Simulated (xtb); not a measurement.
C₆H₁₅In, charge -1, doublet, at a GFN2-xTB geometry (such geometries of metal compounds can be far from the true shape) (a state made from the parent by changing its charge; the spin is typed, not shown lowest). Base run: GFN1-xTB (xtb).

Input for xtb:
```
$ xtb mol.xyz --gfn 1 --chrg -1 --uhf 1 --json

# file mol.xyz
22

In    -0.07065868    -0.28255399    -0.43064469
C      2.28940454     0.15842721    -0.18963496
C      2.71834829     1.55700315    -0.60648389
H      2.90729361    -0.58386541    -0.71491892
H      2.48479337     0.02461255     0.88335342
H      2.12744309     2.30561492    -0.07743282
H      2.56420246     1.70635547    -1.67748929
H      3.78033568     1.76030890    -0.39449065
C     -0.36752150    -2.08962174     1.13625163
C     -1.80343851    -2.55773686     1.32155823
H      0.00756375    -1.69192851     2.08945133
H      0.26706537    -2.95133516     0.88573584
H     -2.18829143    -3.00032944     0.40003292
H     -2.44577339    -1.71401750     1.57837936
H     -1.90896480    -3.31084094     2.11852524
C     -1.09562746     1.56104711     0.74096650
C     -1.32741696     2.83539273    -0.05857603
H     -0.41164016     1.77491073     1.57412573
H     -2.04540831     1.23932357     1.19057397
H     -2.03842336     2.65916383    -0.86887141
H     -0.39449223     3.18192927    -0.50606841
H     -1.72591875     3.65817345     0.55619506
```

The base run was repeated with changes; each row names its change, and settings that it needs were set with it.

```csv
change,ΔE vs base (kcal/mol),SCF cycles,outcome
base,0.000,10,converged
charge = -2; multiplicity = 1,-,-,not converged
charge = 0; multiplicity = 3,181.7,18,converged
charge = -1; multiplicity = 6,-,-,not converged
charge = -1; multiplicity = 4,126.1,18,converged
charge = 1; multiplicity = 2,423.6,18,converged
charge = 0; multiplicity = 1,136.7,10,converged
```

All states are at the same geometry, so the differences are vertical. In GFN-xTB differences between charges lack an empirical shift and aren't ionisation energies, and spin states lack spin polarisation.
